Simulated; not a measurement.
## Nudged elastic band run: C3H8OSi

input.yaml

```yaml
crystal:
  periodic: [false, false, false]
  atoms:
    - { symbol: C, position_ang: [-2.088928, -0.946148, 0.550473] }
    - { symbol: O, position_ang: [-1.40183, 0.332025, 0.290487] }
    - { symbol: Si, position_ang: [0.311075, 0.099384, 0.466705] }
    - { symbol: C, position_ang: [1.40961, 0.035142, -1.020573] }
    - { symbol: C, position_ang: [1.385406, 1.413655, -0.244429] }
    - { symbol: H, position_ang: [-1.885111, -1.730137, -0.223684] }
    - { symbol: H, position_ang: [-3.182518, -0.732876, 0.529853] }
    - { symbol: H, position_ang: [-1.852075, -1.394085, 1.550025] }
    - { symbol: H, position_ang: [0.72426, -0.610665, 1.675028] }
    - { symbol: H, position_ang: [0.984272, 0.062654, -2.034639] }
    - { symbol: H, position_ang: [2.358902, -0.520548, -0.985989] }
    - { symbol: H, position_ang: [0.937163, 2.253271, -0.796227] }
    - { symbol: H, position_ang: [2.320273, 1.703429, 0.257969] }
basis:
  gaussian: { orbitals: STO-3G }
hamiltonian:
  xc: pbe
neb:
  order_check: false
  images: 9
  f_tol: 0.05
  max_iterations: 52
  final_atoms:
    - { symbol: C, position_ang: [-1.90358089, -0.59414509, 0.24632666] }
    - { symbol: O, position_ang: [-0.97014123, -0.71051524, 1.37834979] }
    - { symbol: Si, position_ang: [0.60502502, -0.13684817, 0.93804945] }
    - { symbol: C, position_ang: [1.34485281, -0.26198878, -0.75072161] }
    - { symbol: C, position_ang: [0.94143058, 1.20140406, -0.29103112] }
    - { symbol: H, position_ang: [-2.06138667, 0.459861, -0.09771552] }
    - { symbol: H, position_ang: [-2.88574788, -0.9834031, 0.60053353] }
    - { symbol: H, position_ang: [-1.60242472, -1.19752167, -0.64778078] }
    - { symbol: H, position_ang: [1.45885483, -0.26908225, 2.10654498] }
    - { symbol: H, position_ang: [0.76896801, -0.65840966, -1.60000193] }
    - { symbol: H, position_ang: [2.42267516, -0.45032036, -0.86789181] }
    - { symbol: H, position_ang: [0.12821344, 1.66321497, -0.87028804] }
    - { symbol: H, position_ang: [1.77376053, 1.90285527, -0.12937462] }
  initial_path:
    images:
      - { positions_ang: [[-2.088928, -0.946148, 0.550473], [-1.40183, 0.332025, 0.290487], [0.311075, 0.099384, 0.466705], [1.40961, 0.035142, -1.020573], [1.385406, 1.413655, -0.244429], [-1.885111, -1.730137, -0.223684], [-3.182518, -0.732876, 0.529853], [-1.852075, -1.394085, 1.550025], [0.72426, -0.610665, 1.675028], [0.984272, 0.062654, -2.034639], [2.358902, -0.520548, -0.985989], [0.937163, 2.253271, -0.796227], [2.320273, 1.703429, 0.257969]] }
      - { positions_ang: [[-2.09454705, -0.92665029, 0.58257416], [-1.35970791, 0.20726355, 0.18686362], [0.3160082, 0.05559398, 0.43095737], [1.44974985, 0.08220977, -1.03943715], [1.37261262, 1.40228505, -0.23202123], [-1.88440601, -1.75692476, 0.00595652], [-3.1629254, -0.76119831, 0.45107705], [-1.92850851, -1.15968262, 1.54796324], [0.76625283, -0.74411094, 1.55409321], [0.99678887, 0.10600219, -2.0415335], [2.37769068, -0.47921036, -1.00192763], [0.89912383, 2.24544766, -0.73122868], [2.27236701, 1.69407609, 0.30166202]] }
      - { positions_ang: [[-2.10016611, -0.90715259, 0.61467533], [-1.31758582, 0.08250209, 0.08324024], [0.3209414, 0.01180397, 0.39520973], [1.48988971, 0.12927755, -1.0583013], [1.35981923, 1.3909151, -0.21961346], [-1.88370101, -1.78371251, 0.23559704], [-3.14333281, -0.78952062, 0.3723011], [-2.00494201, -0.92528024, 1.54590149], [0.80824565, -0.87755688, 1.43315841], [1.00930575, 0.14935037, -2.048428], [2.39647935, -0.43787273, -1.01786627], [0.86108466, 2.23762431, -0.66623036], [2.22446102, 1.68472317, 0.34535504]] }
      - { positions_ang: [[-2.10578516, -0.88765488, 0.64677649], [-1.27546374, -0.04225936, -0.02038314], [0.3258746, -0.03198605, 0.3594621], [1.53002956, 0.17634532, -1.07716544], [1.34702585, 1.37954515, -0.20720569], [-1.88299602, -1.81050027, 0.46523756], [-3.12374021, -0.81784293, 0.29352515], [-2.08137552, -0.69087786, 1.54383973], [0.85023848, -1.01100281, 1.31222362], [1.02182262, 0.19269856, -2.0553225], [2.41526803, -0.39653509, -1.0338049], [0.82304549, 2.22980097, -0.60123203], [2.17655502, 1.67537026, 0.38904806]] }
      - { positions_ang: [[-2.11140422, -0.86815718, 0.67887765], [-1.23334165, -0.16702082, -0.12400652], [0.33080781, -0.07577606, 0.32371446], [1.57016941, 0.22341309, -1.09602959], [1.33423247, 1.3681752, -0.19479792], [-1.88229103, -1.83728803, 0.69487808], [-3.10414761, -0.84616525, 0.2147492], [-2.15780903, -0.45647548, 1.54177797], [0.89223131, -1.14444875, 1.19128882], [1.03433949, 0.23604675, -2.062217], [2.4340567, -0.35519745, -1.04974354], [0.78500631, 2.22197762, -0.53623371], [2.12864903, 1.66601735, 0.43274109]] }
      - { positions_ang: [[-2.11702327, -0.84865947, 0.71097882], [-1.19121956, -0.29178227, -0.2276299], [0.33574101, -0.11956608, 0.28796683], [1.61030927, 0.27048087, -1.11489374], [1.32143908, 1.35680525, -0.18239015], [-1.88158604, -1.86407578, 0.9245186], [-3.08455502, -0.87448756, 0.13597326], [-2.23424254, -0.2220731, 1.53971622], [0.93422414, -1.27789469, 1.07035403], [1.04685637, 0.27939493, -2.0691115], [2.45284538, -0.31385982, -1.06568217], [0.74696714, 2.21415428, -0.47123539], [2.08074304, 1.65666444, 0.47643411]] }
      - { positions_ang: [[-2.07433479, -0.79775659, 0.61804839], [-1.14700389, -0.37552887, 0.09356603], [0.38959781, -0.1230225, 0.41798335], [1.55721798, 0.16398694, -1.04205931], [1.24543738, 1.32572502, -0.20411835], [-1.91754616, -1.39928843, 0.72007178], [-3.04479359, -0.89627067, 0.22888531], [-2.10787897, -0.41716281, 1.10221682], [1.03915028, -1.0761322, 1.27759222], [0.99127869, 0.09183401, -1.97528958], [2.44681133, -0.34115193, -1.0261241], [0.6232164, 2.10396642, -0.55104592], [2.01934654, 1.7059026, 0.35527236]] }
      - { positions_ang: [[-2.03164632, -0.74685372, 0.52511795], [-1.10278823, -0.45927546, 0.41476197], [0.44345461, -0.12647891, 0.54799988], [1.50412669, 0.05749301, -0.96922489], [1.16943568, 1.29464478, -0.22584654], [-1.95350629, -0.93450107, 0.51562495], [-3.00503216, -0.91805377, 0.32179737], [-1.98151541, -0.61225252, 0.66471742], [1.14407641, -0.87436972, 1.48483041], [0.93570102, -0.0957269, -1.88146767], [2.44077729, -0.36844404, -0.98656602], [0.49946566, 1.99377856, -0.63085645], [1.95795004, 1.75514077, 0.23411062]] }
      - { positions_ang: [[-1.98895784, -0.69595084, 0.43218752], [-1.05857256, -0.54302205, 0.73595791], [0.49731141, -0.12993533, 0.6780164], [1.45103539, -0.04900092, -0.89639046], [1.09343398, 1.26356454, -0.24757473], [-1.98946641, -0.46971371, 0.31117813], [-2.96527073, -0.93983688, 0.41470942], [-1.85515185, -0.80734224, 0.22721802], [1.24900255, -0.67260723, 1.6920686], [0.88012335, -0.28328782, -1.78764575], [2.43474325, -0.39573615, -0.94700795], [0.37571492, 1.8835907, -0.71066698], [1.89655353, 1.80437894, 0.11294887]] }
      - { positions_ang: [[-1.94626937, -0.64504796, 0.33925709], [-1.0143569, -0.62676865, 1.05715385], [0.55116822, -0.13339175, 0.80803293], [1.3979441, -0.15549485, -0.82355604], [1.01743228, 1.2324843, -0.26930292], [-2.02542654, -0.00492635, 0.1067313], [-2.9255093, -0.96161999, 0.50762148], [-1.72878828, -1.00243195, -0.21028138], [1.35392869, -0.47084474, 1.89930679], [0.82454568, -0.47084874, -1.69382384], [2.4287092, -0.42302825, -0.90744988], [0.25196418, 1.77340283, -0.79047751], [1.83515703, 1.8536171, -0.00821287]] }
      - { positions_ang: [[-1.90358089, -0.59414509, 0.24632666], [-0.97014123, -0.71051524, 1.37834979], [0.60502502, -0.13684817, 0.93804945], [1.34485281, -0.26198878, -0.75072161], [0.94143058, 1.20140406, -0.29103112], [-2.06138667, 0.459861, -0.09771552], [-2.88574788, -0.9834031, 0.60053353], [-1.60242472, -1.19752167, -0.64778078], [1.45885483, -0.26908225, 2.10654498], [0.76896801, -0.65840966, -1.60000193], [2.42267516, -0.45032036, -0.86789181], [0.12821344, 1.66321497, -0.87028804], [1.77376053, 1.90285527, -0.12937462]] }
```

Command:

```bash
$ dft run input.yaml --threads 1 --pin off --max-ram 2048MiB --backend cpu --events-out ev --progress --plain --runs-dir out
```

Output, in part (warnings, iteration lines):

```
NEB end point (image 0): max|allowed force component| = 5.310e-3 eV/Å (the criterion of neb.relax_end_points is 1.000e-2)
NEB end point (image 10): max|allowed force component| = 1.458e-2 eV/Å (the criterion of neb.relax_end_points is 1.000e-2)
NEB iter   1: max|band force component| = 1.128e3 eV/Å  barrier→ = 425.2341 eV  barrier← = 425.2916 eV  Δτ_max = 0.2000 Å  (249 SCF iters)
NEB iter   2: max|band force component| = 1.299e6 eV/Å  barrier→ = 10728.8431 eV  barrier← = 10728.9006 eV  Δτ_max = 0.1009 Å  (253 SCF iters)
NEB iter   3: max|band force component| = 8.564e5 eV/Å  barrier→ = 9146.8269 eV  barrier← = 9146.8845 eV  Δτ_max = 0.0497 Å  (241 SCF iters)
NEB iter   4: max|band force component| = 3.523e5 eV/Å  barrier→ = 6172.2446 eV  barrier← = 6172.3022 eV  Δτ_max = 0.0250 Å  (231 SCF iters)
NEB iter   5: max|band force component| = 1.154e6 eV/Å  barrier→ = 10372.9019 eV  barrier← = 10372.9594 eV  Δτ_max = 0.0125 Å  (233 SCF iters)
NEB iter   6: max|band force component| = 2.993e5 eV/Å  barrier→ = 4987.6184 eV  barrier← = 4987.6760 eV  Δτ_max = 0.0063 Å  (230 SCF iters)
NEB iter   7: max|band force component| = 2.325e5 eV/Å  barrier→ = 4322.1004 eV  barrier← = 4322.1579 eV  Δτ_max = 0.0031 Å  (203 SCF iters)
NEB iter   8: max|band force component| = 1.908e5 eV/Å  barrier→ = 3894.5961 eV  barrier← = 3894.6536 eV  Δτ_max = 0.0031 Å  (204 SCF iters)
NEB iter   9: max|band force component| = 1.669e5 eV/Å  barrier→ = 3662.7869 eV  barrier← = 3662.8445 eV  Δτ_max = 0.0016 Å  (197 SCF iters)
NEB iter  10: max|band force component| = 1.553e5 eV/Å  barrier→ = 3522.2262 eV  barrier← = 3522.2838 eV  Δτ_max = 0.0031 Å  (180 SCF iters)
NEB iter  11: max|band force component| = 1.417e5 eV/Å  barrier→ = 3415.5113 eV  barrier← = 3415.5689 eV  Δτ_max = 0.0016 Å  (197 SCF iters)
NEB iter  12: max|band force component| = 1.258e5 eV/Å  barrier→ = 3201.3017 eV  barrier← = 3201.3593 eV  Δτ_max = 0.0031 Å  (185 SCF iters)
NEB iter  13: max|band force component| = 1.214e5 eV/Å  barrier→ = 3174.7195 eV  barrier← = 3174.7770 eV  Δτ_max = 0.0016 Å  (199 SCF iters)
NEB iter  14: max|band force component| = 1.111e5 eV/Å  barrier→ = 3023.0272 eV  barrier← = 3023.0848 eV  Δτ_max = 0.0031 Å  (181 SCF iters)
NEB iter  15: max|band force component| = 9.864e4 eV/Å  barrier→ = 2888.7748 eV  barrier← = 2888.8324 eV  Δτ_max = 0.0016 Å  (194 SCF iters)
NEB iter  16: max|band force component| = 8.938e4 eV/Å  barrier→ = 2736.0956 eV  barrier← = 2736.1532 eV  Δτ_max = 0.0031 Å  (182 SCF iters)
NEB iter  17: max|band force component| = 6.165e4 eV/Å  barrier→ = 2315.7890 eV  barrier← = 2315.8466 eV  Δτ_max = 0.0031 Å  (196 SCF iters)
NEB iter  18: max|band force component| = 5.543e4 eV/Å  barrier→ = 2178.0641 eV  barrier← = 2178.1217 eV  Δτ_max = 0.0063 Å  (195 SCF iters)
NEB iter  19: max|band force component| = 3.227e4 eV/Å  barrier→ = 1686.3236 eV  barrier← = 1686.3812 eV  Δτ_max = 0.0063 Å  (197 SCF iters)
NEB iter  20: max|band force component| = 2.613e4 eV/Å  barrier→ = 1421.9757 eV  barrier← = 1422.0333 eV  Δτ_max = 0.0063 Å  (193 SCF iters)
NEB iter  21: max|band force component| = 2.218e4 eV/Å  barrier→ = 1276.7324 eV  barrier← = 1276.7900 eV  Δτ_max = 0.0126 Å  (193 SCF iters)
NEB iter  22: max|band force component| = 1.307e4 eV/Å  barrier→ = 909.5232 eV  barrier← = 909.5808 eV  Δτ_max = 0.0250 Å  (211 SCF iters)
NEB iter  23: max|band force component| = 9.453e3 eV/Å  barrier→ = 749.5222 eV  barrier← = 749.5798 eV  Δτ_max = 0.0125 Å  (204 SCF iters)
NEB iter  24: max|band force component| = 7.899e3 eV/Å  barrier→ = 667.2428 eV  barrier← = 667.3003 eV  Δτ_max = 0.0125 Å  (215 SCF iters)
NEB iter  25: max|band force component| = 6.086e3 eV/Å  barrier→ = 582.7367 eV  barrier← = 582.7943 eV  Δτ_max = 0.0063 Å  (213 SCF iters)
NEB iter  26: max|band force component| = 5.004e3 eV/Å  barrier→ = 522.8845 eV  barrier← = 522.9421 eV  Δτ_max = 0.0126 Å  (196 SCF iters)
NEB iter  27: max|band force component| = 3.433e3 eV/Å  barrier→ = 423.4717 eV  barrier← = 423.5293 eV  Δτ_max = 0.0250 Å  (208 SCF iters)
NEB iter  28: max|band force component| = 2.490e3 eV/Å  barrier→ = 358.2352 eV  barrier← = 358.2927 eV  Δτ_max = 0.0125 Å  (203 SCF iters)
NEB iter  29: max|band force component| = 1.940e3 eV/Å  barrier→ = 312.2075 eV  barrier← = 312.2651 eV  Δτ_max = 0.0251 Å  (207 SCF iters)
NEB iter  30: max|band force component| = 1.229e3 eV/Å  barrier→ = 241.6076 eV  barrier← = 241.6652 eV  Δτ_max = 0.0502 Å  (216 SCF iters)
NEB iter  31: max|band force component| = 7.766e2 eV/Å  barrier→ = 188.2040 eV  barrier← = 188.2616 eV  Δτ_max = 0.1019 Å  (212 SCF iters)
NEB iter  32: max|band force component| = 4.026e2 eV/Å  barrier→ = 121.3006 eV  barrier← = 121.3582 eV  Δτ_max = 0.1976 Å  (230 SCF iters)
NEB iter  33: max|band force component| = 3.498e2 eV/Å  barrier→ = 105.5933 eV  barrier← = 105.6509 eV  Δτ_max = 0.1014 Å  (232 SCF iters)
NEB iter  34: max|band force component| = 2.209e2 eV/Å  barrier→ = 79.4893 eV  barrier← = 79.5469 eV  Δτ_max = 0.1018 Å  (239 SCF iters)
NEB iter  35: max|band force component| = 1.481e2 eV/Å  barrier→ = 66.8047 eV  barrier← = 66.8623 eV  Δτ_max = 0.1018 Å  (242 SCF iters)
NEB iter  36: max|band force component| = 7.874e1 eV/Å  barrier→ = 43.5827 eV  barrier← = 43.6403 eV  Δτ_max = 0.1017 Å  (245 SCF iters)
NEB iter  37: max|band force component| = 4.716e1 eV/Å  barrier→ = 33.8016 eV  barrier← = 33.8592 eV  Δτ_max = 0.1007 Å  (238 SCF iters)
NEB iter  38: max|band force component| = 3.323e1 eV/Å  barrier→ = 26.3491 eV  barrier← = 26.4067 eV  Δτ_max = 0.1000 Å  (231 SCF iters)
NEB iter  39: max|band force component| = 2.098e1 eV/Å  barrier→ = 21.6136 eV  barrier← = 21.6712 eV  Δτ_max = 0.0510 Å  (226 SCF iters)
NEB iter  40: max|band force component| = 1.633e1 eV/Å  barrier→ = 19.2397 eV  barrier← = 19.2973 eV  Δτ_max = 0.0509 Å  (233 SCF iters)
NEB iter  41: max|band force component| = 1.449e1 eV/Å  barrier→ = 17.3465 eV  barrier← = 17.4041 eV  Δτ_max = 0.1020 Å  (225 SCF iters)
NEB iter  42: max|band force component| = 1.054e1 eV/Å  barrier→ = 14.2023 eV  barrier← = 14.2599 eV  Δτ_max = 0.2000 Å  (231 SCF iters)
NEB iter  43: max|band force component| = 4.870e1 eV/Å  barrier→ = 20.1913 eV  barrier← = 20.2489 eV  Δτ_max = 0.1023 Å  (245 SCF iters)
NEB iter  44: max|band force component| = 2.701e1 eV/Å  barrier→ = 13.8442 eV  barrier← = 13.9017 eV  Δτ_max = 0.2000 Å  (234 SCF iters)
NEB iter  45: max|band force component| = 9.168e0 eV/Å  barrier→ = 9.0186 eV  barrier← = 9.0762 eV  Δτ_max = 0.2000 Å  (231 SCF iters)
NEB iter  46: max|band force component| = 4.858e0 eV/Å  barrier→ = 7.3422 eV  barrier← = 7.3998 eV  Δτ_max = 0.1998 Å  (226 SCF iters)
NEB iter  47: max|band force component| = 3.551e0 eV/Å  barrier→ = 6.8293 eV  barrier← = 6.8868 eV  Δτ_max = 0.2000 Å  (234 SCF iters)
NEB iter  48: max|band force component| = 8.263e0 eV/Å  barrier→ = 7.0397 eV  barrier← = 7.0973 eV  Δτ_max = 0.0984 Å  (244 SCF iters)
NEB iter  49: max|band force component| = 6.231e0 eV/Å  barrier→ = 6.2500 eV  barrier← = 6.3076 eV  Δτ_max = 0.1921 Å  (230 SCF iters)
NEB iter  50: max|band force component| = 3.498e0 eV/Å  barrier→ = 5.7640 eV  barrier← = 5.8216 eV  Δτ_max = 0.2000 Å  (226 SCF iters)
NEB iter  51: max|band force component| = 3.808e0 eV/Å  barrier→ = 5.5020 eV  barrier← = 5.5596 eV  Δτ_max = 0.1922 Å  (235 SCF iters)
NEB iter  52: max|band force component| = 2.745e0 eV/Å  barrier→ = 5.3346 eV  barrier← = 5.3922 eV  Δτ_max = 0.1979 Å  (228 SCF iters)
Error: NEB band did not converge after 52 iterations: max|band force component| = 2.74e0 eV/Å (threshold 5.0e-2); raise `neb.max_iterations` in a new run, which can start from the last band evaluated (`neb.initial_path`, with `crystal.atoms` and `neb.final_atoms` set to its first and last images), …
```

The run ended unconverged. The band didn't meet its force threshold, so its energies are provisional: the largest band force was still 2.74 eV/Å, and over the last iterations the top moved between 5.33 and 5.76 eV. Neighbouring images lie up to 2.4 Å apart, so the band is torn or far too coarse. Limits of this set-up: minimal basis.

Final band (atoms are numbered from 1 in the order of the input):

```json
{"image": "0", "path coordinate (Å)": "0.00", "energy (kcal/mol)": "0.0", "dihedral C1–O2–Si3–C4 (°)": "106"}
{"image": "1", "path coordinate (Å)": "1.08", "energy (kcal/mol)": "0.5", "dihedral C1–O2–Si3–C4 (°)": "135"}
{"image": "2", "path coordinate (Å)": "2.16", "energy (kcal/mol)": "0.5", "dihedral C1–O2–Si3–C4 (°)": "165"}
{"image": "3", "path coordinate (Å)": "3.23", "energy (kcal/mol)": "2.6", "dihedral C1–O2–Si3–C4 (°)": "-174"}
{"image": "4", "path coordinate (Å)": "4.31", "energy (kcal/mol)": "95.7", "dihedral C1–O2–Si3–C4 (°)": "154"}
{"image": "5", "path coordinate (Å)": "5.39", "energy (kcal/mol)": "119.5", "dihedral C1–O2–Si3–C4 (°)": "102"}
{"image": "6", "path coordinate (Å)": "6.53", "energy (kcal/mol)": "123.0", "dihedral C1–O2–Si3–C4 (°)": "104"}
{"image": "7", "path coordinate (Å)": "8.28", "energy (kcal/mol)": "29.6", "dihedral C1–O2–Si3–C4 (°)": "154"}
{"image": "8", "path coordinate (Å)": "10.66", "energy (kcal/mol)": "6.9", "dihedral C1–O2–Si3–C4 (°)": "120"}
{"image": "9", "path coordinate (Å)": "13.03", "energy (kcal/mol)": "1.0", "dihedral C1–O2–Si3–C4 (°)": "38"}
{"image": "10", "path coordinate (Å)": "15.40", "energy (kcal/mol)": "-1.3", "dihedral C1–O2–Si3–C4 (°)": "-32"}
```

Time of the run: 19 min on 1 thread of Arm Neoverse V1 (shared host), peak memory 0.1 GiB.
